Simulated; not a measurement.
Basis-set extrapolation for CH₇AlBN (PBE0-D4/def2-TZVP geometry, frozen core). Multiplicity 1, RHF reference.

```csv
,def2-TZVPP,def2-QZVPP
HF,-363.001438,-363.014761
MP2 correlation,-0.589284,-0.627902
CCSD(T) correlation,-0.658530,not run
```

Energies in hartree. Use E(X) = E(∞) + A·exp(−7.88·√X) for Hartree–Fock and E(X) = E(∞) + B·X^(−2.97) for correlation, with X = 3 and 4, and add CCSD(T) minus MP2 of the smaller set to the MP2 limit.

Problem. What is the CCSD(T) energy at the basis-set limit?

Solution. HF limit: -363.014761 + (-0.013323) × 0.13774 = -363.01660. MP2 limit: -0.627902 + (-0.038618) × 0.74074 = -0.65651. Higher-order term: -0.658530 − (-0.589284) = -0.06925. Total: -363.74236 hartree, 216.3 kJ/mol below CCSD(T)/def2-TZVPP.

Wall times of runs on this molecule (11 atoms): PBE0-D4/def2-TZVPP single point, 3.8 s; CCSD(T)/def2-TZVPP single point, 7.2 min. They ran on 2 threads of Arm Neoverse V1. The hosts were shared with other jobs. The program was a development build.
